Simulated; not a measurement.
**Nudged elastic band run: C2H9BN2**

Input file:

```yaml
crystal:
  periodic: [false, false, false]
  atoms:
    - { symbol: C, position_ang: [-2.214807, -0.600748, -0.879526] }
    - { symbol: "N", position_ang: [-0.789564, -0.494912, -0.697695] }
    - { symbol: B, position_ang: [-0.113838, 0.073403, 0.381004] }
    - { symbol: C, position_ang: [1.466676, 0.022724, 0.470272] }
    - { symbol: "N", position_ang: [2.040687, 1.130515, 1.215499] }
    - { symbol: H, position_ang: [-2.725669, -0.116299, -0.036458] }
    - { symbol: H, position_ang: [-2.551017, -0.108491, -1.808542] }
    - { symbol: H, position_ang: [-2.551937, -1.651295, -0.919651] }
    - { symbol: H, position_ang: [-0.246169, -0.906444, -1.450377] }
    - { symbol: H, position_ang: [-0.775466, 0.577563, 1.264904] }
    - { symbol: H, position_ang: [1.680172, -0.913423, 1.026435] }
    - { symbol: H, position_ang: [1.909585, -0.143053, -0.540221] }
    - { symbol: H, position_ang: [1.801436, 2.018515, 0.77999] }
    - { symbol: H, position_ang: [3.057113, 1.082645, 1.223166] }
basis:
  gaussian: { orbitals: def2-SVP }
hamiltonian:
  xc: pbe0
neb:
  order_check: false
  images: 5
  f_tol: 0.05
  max_iterations: 60
  initial_path: idpp
  final_atoms:
    - { symbol: C, position_ang: [-2.1842481, -0.69778514, -0.66422964] }
    - { symbol: "N", position_ang: [-0.74855325, -0.64691301, -0.54704013] }
    - { symbol: B, position_ang: [0.02900749, 0.40522998, -0.06871788] }
    - { symbol: C, position_ang: [1.60905865, 0.32989621, 0.01335225] }
    - { symbol: "N", position_ang: [2.17244154, 0.69427056, 1.32293953] }
    - { symbol: H, position_ang: [-2.61293349, 0.24183784, -0.29067436] }
    - { symbol: H, position_ang: [-2.50982368, -0.82565928, -1.71108406] }
    - { symbol: H, position_ang: [-2.61799668, -1.526172, -0.07771871] }
    - { symbol: H, position_ang: [-0.27919357, -1.48692643, -0.8719182] }
    - { symbol: H, position_ang: [-0.55195343, 1.40339379, 0.31779196] }
    - { symbol: H, position_ang: [1.99569344, -0.66907254, -0.26301908] }
    - { symbol: H, position_ang: [2.04455743, 1.01189581, -0.74149796] }
    - { symbol: H, position_ang: [1.87307887, 1.63835021, 1.56578686] }
    - { symbol: H, position_ang: [1.76806677, 0.09835401, 2.0448294] }
```

Launched with:

```bash
$ dft run input.yaml --threads 2 --pin off --max-ram 3072MiB --backend cpu --events-out ev --progress --plain --runs-dir out
```

Output, in part (warnings, iteration lines, the closing report on the highest movable image, with atoms numbered from 0):

```
NEB end point (image 0): max|allowed force component| = 9.869e-3 eV/Å (the criterion of neb.relax_end_points is 1.000e-2)
NEB end point (image 6): max|allowed force component| = 1.411e-2 eV/Å (the criterion of neb.relax_end_points is 1.000e-2)
NEB iter   1: max|band force component| = 1.201e0 eV/Å  barrier→ = 0.3677 eV  barrier← = 0.3698 eV  Δτ_max = 0.1573 Å  (179 SCF iters)
NEB iter   2: max|band force component| = 3.754e-1 eV/Å  barrier→ = 0.2486 eV  barrier← = 0.2507 eV  CI = image 3  Δτ_max = 0.1640 Å  (145 SCF iters)
NEB iter   3: max|band force component| = 2.267e-1 eV/Å  barrier→ = 0.2364 eV  barrier← = 0.2385 eV  CI = image 3  Δτ_max = 0.1994 Å  (144 SCF iters)
NEB iter   4: max|band force component| = 5.074e-1 eV/Å  barrier→ = 0.2180 eV  barrier← = 0.2201 eV  CI = image 3  Δτ_max = 0.1002 Å  (142 SCF iters)
NEB iter   5: max|band force component| = 5.175e-1 eV/Å  barrier→ = 0.2031 eV  barrier← = 0.2052 eV  CI = image 3  Δτ_max = 0.1002 Å  (145 SCF iters)
NEB iter   6: max|band force component| = 4.627e-1 eV/Å  barrier→ = 0.1907 eV  barrier← = 0.1928 eV  CI = image 3  Δτ_max = 0.1000 Å  (137 SCF iters)
NEB iter   7: max|band force component| = 3.002e-1 eV/Å  barrier→ = 0.1822 eV  barrier← = 0.1843 eV  CI = image 3  Δτ_max = 0.1112 Å  (141 SCF iters)
NEB iter   8: max|band force component| = 9.930e-2 eV/Å  barrier→ = 0.1797 eV  barrier← = 0.1818 eV  CI = image 3  Δτ_max = 0.0670 Å  (138 SCF iters)
NEB iter   9: max|band force component| = 3.711e-2 eV/Å  barrier→ = 0.1775 eV  barrier← = 0.1797 eV  CI = image 3  Δτ_max = 0.0496 Å  (127 SCF iters)
NEB iter  10: max|band force component| = 1.036e-1 eV/Å  barrier→ = 0.1762 eV  barrier← = 0.1783 eV  CI = image 3  Δτ_max = 0.0544 Å  (28 SCF iters)
NEB iter  11: max|band force component| = 3.985e-2 eV/Å  barrier→ = 0.1754 eV  barrier← = 0.1775 eV  CI = image 3  Δτ_max = 0.0222 Å  (245 SCF iters)
NEB iter  12: max|band force component| = 4.570e-2 eV/Å  barrier→ = 0.1751 eV  barrier← = 0.1772 eV  CI = image 3  Δτ_max = 0.0000 Å  (55 SCF iters)
Total energy: -5866.29497135 eV, -215.5823638797 hartree
Atom 0 at    -2.232494    -0.719861    -0.726622 Å, force    -0.000471     0.002636     0.003018 eV/Å
Atom 1 at    -0.797773    -0.621753    -0.640303 Å, force     0.005712     0.000313    -0.003828 eV/Å
Atom 2 at    -0.055156     0.174159     0.229858 Å, force     0.003324     0.007220     0.003487 eV/Å
Atom 3 at     1.528478     0.147124     0.231551 Å, force    -0.005329    -0.027164    -0.030505 eV/Å
Atom 4 at     2.108959     1.160646     1.048729 Å, force    -0.023810     0.009478    -0.009365 eV/Å
Atom 5 at    -2.688086    -0.041360     0.007303 Å, force    -0.000264    -0.000296    -0.000338 eV/Å
Atom 6 at    -2.608236    -0.438654    -1.725833 Å, force     0.001805     0.000071     0.000348 eV/Å
Atom 7 at    -2.592954    -1.740913    -0.511241 Å, force    -0.000630    -0.000029    -0.000090 eV/Å
Atom 8 at    -0.306405    -1.219522    -1.297751 Å, force     0.002102     0.004303    -0.001610 eV/Å
Atom 9 at    -0.673562     0.886120     0.999775 Å, force    -0.000165    -0.007963     0.008098 eV/Å
Atom 10 at     1.813072    -0.882619     0.555653 Å, force    -0.001025    -0.005944     0.004520 eV/Å
Atom 11 at     1.862903     0.198425    -0.831676 Å, force     0.004066     0.000301     0.015215 eV/Å
Atom 12 at     1.523382     1.815157     1.537875 Å, force     0.023217     0.012491     0.005298 eV/Å
Atom 13 at     3.105073     1.253751     1.151485 Å, force    -0.008532     0.004583     0.005751 eV/Å
Dipole moment:    -0.142822    -0.194508    -0.220394 e Å
```

The run converged. The band force fell under the threshold earlier too, but the program's further tests of the path sent the band on. A vibrational analysis at the climbing image gives 2 clearly imaginary modes (637i, 65i cm⁻¹): a point of higher order, so a lower path passes nearby.

Final band (atoms are numbered from 1 in the order of the input):

```json
{"image": "0", "path coordinate (Å)": "0.00", "energy (eV)": "0.000", "height of N5 over the plane of its neighbours (Å)": "-0.38"}
{"image": "1", "path coordinate (Å)": "0.60", "energy (eV)": "0.005", "height of N5 over the plane of its neighbours (Å)": "-0.38"}
{"image": "2", "path coordinate (Å)": "1.20", "energy (eV)": "0.007", "height of N5 over the plane of its neighbours (Å)": "-0.39"}
{"image": "3", "path coordinate (Å)": "1.81", "energy (eV)": "0.175", "height of N5 over the plane of its neighbours (Å)": "0.00"}
{"image": "4", "path coordinate (Å)": "3.00", "energy (eV)": "0.055", "height of N5 over the plane of its neighbours (Å)": "0.39"}
{"image": "5", "path coordinate (Å)": "4.18", "energy (eV)": "0.011", "height of N5 over the plane of its neighbours (Å)": "0.41"}
{"image": "6", "path coordinate (Å)": "5.36", "energy (eV)": "-0.002", "height of N5 over the plane of its neighbours (Å)": "0.41"}
```

The run took 2.5 min on 2 threads of Arm Neoverse V2, on a shared host, peak memory 0.25 GiB.
